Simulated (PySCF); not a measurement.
## A single-point calculation

Ho(CH3)3 (singlet in the valence; each metal's 4f electrons, 10 of them, lie in its core potential, out of spins and levels). PySCF 2.14.0, RKS M06-L, Ho lcecp-1-SVP with ECP56, C def2-SVP, H def2-SVP; non-relativistic Hamiltonian with scalar-relativistic core potentials where named; density fitting; no spin-orbit coupling. Purpose: level M06-L.

```python
mol = gto.M(atom='''
Ho     0.00000    -0.00000    -0.80051
C      2.21048    -0.00303     0.00733
H      2.98394     0.29783    -0.72717
H      2.30657     0.70540     0.85349
H      2.51586    -0.99465     0.39364
C     -1.10262     1.91584     0.00733
H     -1.74989     2.43525    -0.72717
H     -1.76418     1.64485     0.85349
H     -0.39654     2.67613     0.39364
C     -1.10786    -1.91282     0.00733
H     -1.23404    -2.73308    -0.72717
H     -0.54239    -2.35025     0.85349
H     -2.11932    -1.68148     0.39364''',
    basis={'Ho': 'lcecp-1-SVP', 'C': 'def2-SVP', 'H': 'def2-SVP'},
    ecp={'Ho': 'lcecp-1-SVP'},
    charge=0, spin=0)
mf = dft.RKS(mol, xc='M06L')
mf.grids.atom_grid = (75, 302)  # f atoms: unpruned, at least (60, 302)
mf = mf.density_fit()  # fitting sets: Ho AutoAux, C def2-universal-JKFIT, H def2-universal-JKFIT
mf.conv_tol = 1e-08; mf.max_cycle = 55
mf.kernel(dm0)  # dm0: converged density of the relaxed state
mf.nuc_grad_method().kernel()
```

Run from Python with OMP_NUM_THREADS=2; the lines above give its settings. Where DIIS fails, smearing, a level shift and second-order steps follow.
It took 26 s on 2 threads of Arm Neoverse V1, with other jobs on the host, from an already converged density.

(1) Where do the frontier levels lie, over both spins?

(2) What does the SCF print?

(3) What are the Mulliken charges and spins?

(4) What forces act on the atoms (eV/Å)?

The geometry was relaxed with PBE0 (Ho lcecp-1-SVP with ECP56, C def2-SVP, H def2-SVP).

An lcecp potential fixes the number of 4f electrons, so in runs with it no electron can move into or out of that shell.

Answers

(1) HOMO -5.13 eV, LUMO -1.40 eV. The 4f levels lie in the core potential and are missing.

(2) 
```
init E= -157.248867843129
cycle= 1 E= -157.254124035384  delta_E= -0.00526  |g|= 0.0206  |ddm|= 0.285
cycle= 2 E= -157.254182890119  delta_E= -5.89e-05  |g|= 0.0165  |ddm|= 0.0688
cycle= 3 E= -157.254292320605  delta_E= -0.000109  |g|= 0.00491  |ddm|= 0.0429
cycle= 4 E= -157.254299401472  delta_E= -7.08e-06  |g|= 0.00219  |ddm|= 0.00986
cycle= 5 E= -157.254300726919  delta_E= -1.33e-06  |g|= 0.000353  |ddm|= 0.00285
cycle= 6 E= -157.254300764855  delta_E= -3.79e-08  |g|= 6.38e-05  |ddm|= 0.000691
cycle= 7 E= -157.254300766183  delta_E= -1.33e-09  |g|= 1.16e-05  |ddm|= 0.00011
Extra cycle  E= -157.254300766184  delta_E= -1.65e-12  |g|= 1.25e-05  |ddm|= 3.4e-05
converged SCF energy = -157.254300766184
```

(3) 
```csv
atom,charge (e),spin (e)
Ho1,1.237,0.000
C2,-0.610,0.000
H3,0.056,0.000
H4,0.072,0.000
H5,0.069,0.000
C6,-0.611,0.000
H7,0.057,0.000
H8,0.073,0.000
H9,0.069,0.000
C10,-0.610,0.000
H11,0.056,0.000
H12,0.073,0.000
H13,0.069,0.000
```
The spin of the 4f electrons in the core isn't counted.

(4) 
```
Ho   0.00  0.00  0.09
C   -0.02  0.00 -0.04
H    0.01 -0.01  0.06
H    0.04 -0.03 -0.03
H    0.04  0.05 -0.01
C    0.02 -0.02 -0.04
H    0.01  0.03  0.06
H    0.01  0.05 -0.03
H   -0.06  0.00  0.00
C    0.01  0.01 -0.05
H   -0.03  0.00  0.05
H   -0.05 -0.03 -0.03
H    0.03 -0.05 -0.01
```
Forces carry noise of the integration grid, about 0.01 to 0.03 eV/Å.
